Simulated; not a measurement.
Pb2+, 80 electrons, occupied as [Hg]. Method: Dirac Kohn-Sham, exchange-only B88, spin-unpolarised, spherical densities, point nucleus; computed with a radial shooting solver on a logarithmic mesh with Libxc functionals.

Normalised radial functions P(r) = r R(r) (large component), r in bohr:

r,4f7/2,5d3/2,6s1/2
0.00232,0.0000,0.0002,0.0595
0.002701,0.0000,0.0003,0.0646
0.003119,0.0000,0.0004,0.0694
0.003632,0.0000,0.0005,0.0741
0.004194,0.0000,0.0007,0.0782
0.004883,0.0000,0.0011,0.0817
0.005639,0.0000,0.0015,0.0839
0.006564,0.0000,0.0022,0.0846
0.007581,0.0001,0.0031,0.0832
0.008826,0.0001,0.0045,0.0791
0.01027,0.0002,0.0066,0.0715
0.01187,0.0003,0.0093,0.0607
0.01381,0.0005,0.0134,0.0449
0.01595,0.0009,0.0187,0.0257
0.01857,0.0015,0.0266,0.0010
0.02145,0.0025,0.0368,-0.0257
0.02497,0.0043,0.0514,-0.0558
0.02884,0.0071,0.0695,-0.0839
0.03357,0.0119,0.0943,-0.1094
0.03908,0.0196,0.1254,-0.1262
0.04514,0.0312,0.1609,-0.1293
0.05255,0.0500,0.2037,-0.1149
0.06068,0.0768,0.2472,-0.0820
0.07065,0.1184,0.2914,-0.0279
0.08159,0.1747,0.3253,0.0365
0.09498,0.2569,0.3430,0.1067
0.1097,0.3605,0.3325,0.1602
0.1277,0.4998,0.2823,0.1846
0.1487,0.6690,0.1854,0.1610
0.1717,0.8512,0.0523,0.0901
0.1999,1.0537,-0.1187,-0.0238
0.2308,1.2371,-0.2849,-0.1418
0.2687,1.3980,-0.4290,-0.2363
0.3103,1.4966,-0.4998,-0.2606
0.3613,1.5247,-0.4748,-0.1957
0.4172,1.4722,-0.3459,-0.0560
0.4857,1.3393,-0.1118,0.1345
0.5655,1.1456,0.1859,0.3067
0.6531,0.9305,0.4784,0.3951
0.7603,0.6981,0.7451,0.3694
0.878,0.4962,0.9184,0.2274
1.022,0.3194,0.9954,-0.0150
1.18,0.1938,0.9706,-0.2797
1.374,0.1040,0.8636,-0.5343
1.587,0.0522,0.7158,-0.7064
1.848,0.0224,0.5430,-0.7886
2.151,0.0084,0.3795,-0.7675
2.484,0.0029,0.2492,-0.6707
2.892,0.0008,0.1453,-0.5208
3.34,0.0002,0.0786,-0.3680
3.888,0.0000,0.0363,-0.2258
4.49,0.0000,0.0153,-0.1252
5.227,0.0000,0.0052,-0.0577
6.037,0.0000,0.0015,-0.0236
7.028,0.0000,0.0003,-0.0075

4f7/2: eigenvalue -145.64 eV, 0 radial nodes, <r> = 0.457 bohr, 90 % of the charge inside 0.726 bohr. 5d3/2: eigenvalue -38.098 eV, 2 radial nodes at r = 0.180, 0.516 bohr, <r> = 1.27 bohr, 90 % of the charge inside 1.92 bohr. 6s1/2: eigenvalue -26.509 eV, 5 radial nodes at r = 0.0187, 0.0754, 0.194, 0.437, 1.01 bohr, <r> = 2.19 bohr, 90 % of the charge inside 3.17 bohr.

Timing: the run behind this took 0.24 s on one thread (processor not recorded).
